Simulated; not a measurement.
`CB(N)[SiH3]` + `CCCF` → `CCB(C)[SiH3]` + `NCF`  (formal exchange of groups at a B–N bond)

Computed with an electronic-structure code on PBE0-D4/def2-TZVP structures; ΔE is electronic, products minus reactants. CCSD(T)/CBS adds triple-zeta CCSD(T) − MP2 to the extrapolated MP2 energy (def2 sets, frozen cores). Functionals use def2-TZVPP. B3LYP here is the variant with VWN-RPA as its local correlation; programs differ in this. Each species was taken in one conformer, which may not be the lowest.

`CB(N)[SiH3]`:

Cartesian coordinates in Å:
```
C 0.691 -1.471 0.049
B 0.029 -0.090 -0.308
N -0.194 0.262 -1.636
Si -0.524 1.226 1.133
H 0.034 -2.060 0.698
H 0.934 -2.082 -0.826
H 1.612 -1.322 0.622
H -0.612 1.130 -1.923
H 0.053 -0.339 -2.408
H 0.635 1.639 1.977
H -1.536 0.636 2.058
H -1.121 2.472 0.564
```

`CCCF`:

Z-matrix (Å, degrees):
```
C
C 1 1.519
H 1 1.091 2 110.8
H 1 1.092 2 111.2 3 -120.1
H 1 1.094 2 111.1 3 119.8
C 2 1.507 1 113.2 3 -59.2
H 2 1.095 1 110.4 3 62.7
H 2 1.096 1 110.4 3 -179.7
F 6 1.387 2 110.4 1 62.4
H 6 1.096 2 111.3 1 -56.6
H 6 1.094 2 111.5 1 -178.4
```

`CCB(C)[SiH3]`:

Cartesian coordinates in Å:
```
C 1.737 0.719 0.676
C 0.300 1.189 0.378
B -0.417 -0.028 -0.300
C -0.389 -0.196 -1.850
Si -1.383 -1.362 0.887
H 1.747 -0.137 1.357
H 2.316 1.518 1.145
H 2.261 0.423 -0.236
H -0.165 1.507 1.316
H 0.343 2.059 -0.287
H -0.367 -1.227 -2.209
H 0.388 0.389 -2.352
H -1.354 0.214 -2.195
H -2.748 -0.823 1.175
H -0.705 -1.530 2.206
H -1.563 -2.716 0.289
```

`NCF`:

```xyz
7

N    -0.283    0.779   -0.333
C     0.068   -0.544   -0.031
F     0.703   -0.690    1.215
H    -0.952    1.165    0.318
H     0.517    1.391   -0.403
H    -0.823   -1.173    0.008
H     0.770   -0.928   -0.774
```

| level | ΔE (kJ/mol) | difference from CCSD(T)/CBS |
| --- | --- | --- |
| r2SCAN-D4 | 147.0 | -2.9 |
| PBE0-D4 | 145.4 | -4.5 |
| B3LYP-D4 | 147.7 | -2.2 |
| ωB97X-V | 146.3 | -3.6 |
| ωB97M-V | 149.1 | -0.8 |
| PBE | 145.9 | -4.0 |
| r2SCAN | 148.0 | -1.9 |
| PBE0 | 147.8 | -2.1 |
| B3LYP | 151.5 | 1.6 |
| HF/def2-TZVPP | 150.7 | 0.8 |
| MP2/def2-TZVPP | 151.3 | 1.4 |
| CCSD/def2-TZVPP | 150.5 | 0.6 |
| CCSD(T)/def2-TZVPP | 150.3 | 0.4 |
| HF/def2-QZVPP | 150.8 | 0.9 |
| MP2/def2-QZVPP | 151.1 | 1.2 |
| MP2/CBS(def2) | 150.9 | 1.0 |
| CCSD(T)/CBS | 149.9 | 0 |

Largest T1 diagnostic among the species: 0.013.

The D4 term adds −3.8 kJ/mol with B3LYP and −2.4 kJ/mol with PBE0; it sums over pairs of atoms, weighted by their polarisabilities, and B3LYP, whose exchange is more repulsive, gets the larger term.

CCSD(T)/CBS has its own doubt, a few kJ/mol and more with outer-core shells, so smaller differences from it don't rank the levels.

Wall-clock times of runs on species here (7 to 16 atoms): PBE0-D4/def2-TZVPP single point (4 runs), 1.1 to 5 s each; r2SCAN-D4/def2-TZVPP single point (4 runs), 1.9 to 9 s each; wB97X-V/def2-TZVPP single point (4 runs), 3.1 to 14 s each; wB97M-V/def2-TZVPP single point (4 runs), 4.3 to 21 s each; PBE0-D4/def2-TZVP relaxation (4 runs), 8 s to 2.1 min each; CCSD(T)/def2-TZVPP single point (4 runs), 13 s to 12 min each. They ran on 2 to 4 threads of various Arm Neoverse and Intel Xeon processors. The hosts were shared, so the times are rough. The program was a development build.
